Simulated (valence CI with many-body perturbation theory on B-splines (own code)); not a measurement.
Th VIII: electric-dipole lines

Level of theory: relativistic CI+MBPT: five valence electrons over a frozen Dirac-Fock core [Xe] 4f14 5d10, a basis of 11 s, 11 p, 10 d, 8 f, 5 g, 2 h functions for each j, with the one-electron correlation potential Σ1 (screened to all orders), the two-electron term Σ2, the three-electron term Σ3, Breit, model QED; selected single and double excitations, second order for the rest, scaled by the run's own slope (own B-spline code, finite nucleus).

No measured spectrum was set against this ion. As an estimate, levels hold to about 250 cm⁻¹ or 0.2 % of their energy and the worst to 1 %, as in measured heavy ions of charge 2 to 7; those with d or f electrons hold less well. Among the levels kept, up to 2300 cm⁻¹ of a level comes from second order outside the variational space, and about a tenth of that is noise between levels of different J, which matters for small intervals.

Lines 51 to 100 of 522 in falling wavelength, among levels below 407890 cm⁻¹, chosen from the strongest by gf and those to the six lowest levels. Wavelengths and rates use the calculated energies, so an error of 400 cm⁻¹ moves a line at 1225 Å by 0.49 % and its rate by three times that or more. Electric multipoles are in the length gauge, E1 and E2 with the static RPA response of the core. Weak lines are less certain than strong ones. Lines between different terms over intervals too small for the method are left out, as are lines whose strength nearly cancels. Where a level lies close to another of its J and parity, the split of strength between their lines is uncertain. The highest levels of a list are the least certain.

Levels are named by their leading jj configuration (3d3/2^4 stands for four electrons in 3d with j = 3/2), which in mixed levels can hold well under half, so a name can repeat and another be missing. Letters in brackets count levels of one name in rising energy.

```csv
λ vac (Å),Upper,Lower,A (s⁻¹),S (a.u.)
1225,(5f5/2 6s 6p1/2 6p3/2^2) J=7/2 [b],(5f5/2 5f7/2 6s^2 6p1/2) J=9/2 [b],8.07e+07,5.85e-01
1224,(5f5/2 6s^2 6p1/2 6d3/2) J=3/2 [b],(5f5/2 5f7/2 6s^2 6p1/2) J=3/2 [a],5.85e+07,2.12e-01
1222,(5f7/2 6s^2 6p1/2 6d3/2) J=11/2,(5f5/2 5f7/2 6s^2 6p1/2) J=11/2 [a],1.07e+08,1.15e+00
1221,(5f7/2 6s 6p1/2 6p3/2^2) J=13/2,(5f7/2^2 6s^2 6p1/2) J=13/2,5.31e+07,6.68e-01
1212,(5f5/2 6s^2 6p1/2 6d3/2) J=3/2 [a],(5f5/2^2 6s^2 6p1/2) J=5/2,1.85e+08,6.52e-01
1207,(6s 6p1/2^2 6p3/2^2) J=5/2,(5f7/2 6s^2 6p1/2^2) J=7/2,1.86e+08,9.66e-01
1200,(5f7/2 6s^2 6p1/2 6d3/2) J=9/2 [b],(5f5/2 5f7/2 6s^2 6p1/2) J=11/2 [a],3.04e+08,2.59e+00
1198,(5f5/2 6s^2 6p1/2 6d3/2) J=1/2,(5f5/2^2 6s^2 6p1/2) J=3/2,2.33e+08,3.96e-01
1196,(5f5/2 6s^2 6p1/2 6d3/2) J=7/2 [a],(5f5/2^2 6s^2 6p1/2) J=9/2,6.05e+08,4.09e+00
1193,(5f7/2 6s 6p1/2 6p3/2^2) J=7/2,(5f5/2 5f7/2 6s^2 6p1/2) J=9/2 [a],1.10e+08,7.39e-01
1185,(5f7/2 6s^2 6p1/2 6d5/2) J=7/2,(5f7/2^2 6s^2 6p1/2) J=9/2,1.54e+08,1.01e+00
1182,(5f7/2 6s^2 6p1/2 6d3/2) J=9/2 [c],(5f7/2^2 6s^2 6p1/2) J=9/2,7.75e+07,6.32e-01
1176,(6s^2 6p1/2^2 7p3/2) J=3/2,(6s^2 6p1/2^2 7s) J=1/2,2.16e+09,6.92e+00
1174,(6s^2 6p1/2^2 6d3/2) J=3/2,(5f5/2 6s^2 6p1/2^2) J=5/2,5.48e+08,1.75e+00
1173,(6s^2 6p1/2 6p3/2 6d5/2) J=3/2 [a],(5f7/2 6s^2 6p1/2 6p3/2) J=5/2 [a],2.70e+08,8.59e-01
1170,(5f7/2 6s^2 6p1/2 6d5/2) J=7/2,(5f5/2 5f7/2 6s^2 6p1/2) J=7/2 [b],3.46e+07,2.19e-01
1168,(6s^2 6p1/2 6p3/2 6d3/2) J=1/2 [a],(5f5/2 6s^2 6p1/2 6p3/2) J=3/2 [a],4.42e+08,6.95e-01
1162,(6s^2 6p3/2^2 6d5/2) J=1/2,(5f7/2 6s^2 6p3/2^2) J=3/2,2.26e+08,3.50e-01
1142,(6s^2 6p1/2 6p3/2 6d3/2) J=7/2,(5f7/2 6s^2 6p1/2 6p3/2) J=9/2 [b],4.31e+07,2.53e-01
1141,(6s^2 6p1/2 6p3/2 6d5/2) J=5/2 [a],(5f7/2 6s^2 6p1/2 6p3/2) J=7/2 [b],2.32e+08,1.02e+00
1137,(5f7/2 6s 6p1/2 6p3/2^2) J=5/2,(5f5/2^2 6s^2 6p1/2) J=7/2,1.25e+08,5.45e-01
1135,(5f7/2 6s 6p1/2 6p3/2^2) J=11/2 [c],(5f7/2^2 6s^2 6p1/2) J=13/2,5.18e+07,4.48e-01
1133,(6s^2 6p3/2^2 6d3/2) J=7/2,(5f7/2 6s^2 6p3/2^2) J=7/2 [a],4.58e+07,2.63e-01
1124,(5f5/2 6s^2 6p1/2 6d3/2) J=7/2 [b],(5f5/2^2 6s^2 6p1/2) J=7/2,1.06e+08,5.92e-01
1116,(6s^2 6p1/2 6p3/2 6d3/2) J=3/2 [a],(5f5/2 6s^2 6p1/2 6p3/2) J=5/2 [a],3.70e+08,1.02e+00
1110,(5f7/2 6s^2 6p1/2 6d5/2) J=7/2,(5f5/2 5f7/2 6s^2 6p1/2) J=9/2 [b],3.79e+07,2.05e-01
1110,(6s^2 6p1/2 6p3/2 6d3/2) J=7/2,(5f7/2 6s^2 6p1/2 6p3/2) J=9/2 [a],3.86e+08,2.08e+00
1108,(5f7/2 6s^2 6p1/2 6d3/2) J=9/2 [c],(5f5/2 5f7/2 6s^2 6p1/2) J=9/2 [b],2.97e+07,2.00e-01
1106,(6s^2 6p1/2^2 7p3/2) J=3/2,(6s^2 6p1/2 6p3/2 6d3/2) J=1/2 [a],1.19e+08,3.19e-01
1106,(6s^2 6p1/2 6p3/2 6d3/2) J=5/2 [a],(5f5/2 6s^2 6p1/2 6p3/2) J=7/2 [a],4.32e+08,1.73e+00
1102,(5f5/2 6s^2 6p1/2 6d3/2) J=3/2 [b],(5f5/2^2 6s^2 6p1/2) J=3/2,9.42e+07,2.49e-01
1100,(5f5/2 6s 6p1/2 6p3/2^2) J=3/2 [b],(5f5/2 6s^2 6p3/2^2) J=5/2 [b],7.72e+07,2.03e-01
1097,(6s 6p1/2^2 6p3/2^2) J=5/2,(5f5/2 6s^2 6p1/2^2) J=5/2,1.50e+07,5.86e-02
1095,(5f5/2 6s^2 6p1/2 6d3/2) J=5/2 [b],(5f5/2^2 6s^2 6p1/2) J=7/2,4.12e+08,1.60e+00
1087,(6s^2 6p1/2 6p3/2 6d5/2) J=7/2 [a],(5f7/2 6s^2 6p1/2 6p3/2) J=9/2 [b],4.96e+08,2.52e+00
1087,(6s^2 6p1/2 6p3/2 6d5/2) J=9/2,(5f7/2 6s^2 6p1/2 6p3/2) J=11/2,5.65e+08,3.58e+00
1086,(6s^2 6p1/2 6p3/2 6d5/2) J=3/2 [b],(5f7/2 6s^2 6p1/2 6p3/2) J=5/2 [b],1.05e+08,2.66e-01
1083,(5f7/2 6s^2 6p1/2 6d3/2) J=9/2 [c],(5f7/2^2 6s^2 6p1/2) J=11/2,4.85e+07,3.04e-01
1067,(5f5/2 6s^2 6p1/2 6d5/2) J=9/2,(5f5/2 5f7/2 6s^2 6p1/2) J=11/2 [a],2.26e+08,1.36e+00
1063,(6s^2 6p1/2 6p3/2 6d5/2) J=7/2 [a],(5f7/2 6s^2 6p1/2 6p3/2) J=7/2 [a],7.99e+07,3.79e-01
1062,(6s^2 6p3/2^2 6d5/2) J=5/2 [a],(5f7/2 6s^2 6p3/2^2) J=7/2 [b],4.06e+08,1.44e+00
1059,(6s^2 6p3/2^2 6d3/2) J=1/2,(5f5/2 6s^2 6p3/2^2) J=1/2,2.19e+08,2.57e-01
1058,(6s^2 6p1/2 6p3/2 6d5/2) J=7/2 [a],(5f7/2 6s^2 6p1/2 6p3/2) J=9/2 [a],1.16e+08,5.40e-01
1051,(6s^2 6p3/2^2 6d5/2) J=7/2,(5f7/2 6s^2 6p3/2^2) J=9/2,4.89e+08,2.24e+00
1049,(6s^2 6p3/2^2 6d5/2) J=9/2,(5f7/2 6s^2 6p3/2^2) J=11/2,5.84e+08,3.33e+00
1047,(6s^2 6p1/2 6p3/2 6d3/2) J=5/2 [b],(5f7/2 6s^2 6p1/2 6p3/2) J=7/2 [b],6.37e+07,2.17e-01
1047,(5f5/2 6s^2 6p1/2 6d3/2) J=5/2 [b],(5f5/2 5f7/2 6s^2 6p1/2) J=7/2 [a],7.36e+07,2.50e-01
1044,(5f5/2 6s^2 6p1/2 6d5/2) J=7/2,(5f5/2 5f7/2 6s^2 6p1/2) J=7/2 [a],1.01e+08,4.52e-01
1042,(6s^2 6p1/2 6p3/2 6d3/2) J=1/2 [b],(5f5/2 6s^2 6p1/2 6p3/2) J=1/2,1.92e+08,2.15e-01
1039,(5f5/2 6s^2 6p1/2 6d5/2) J=7/2,(5f5/2 5f7/2 6s^2 6p1/2) J=9/2 [a],2.89e+08,1.28e+00
```

Timing: the run behind this took 16 min of wall time on one thread of Intel Xeon at 2.3 GHz. The host was shared with other jobs, which can slow a run.
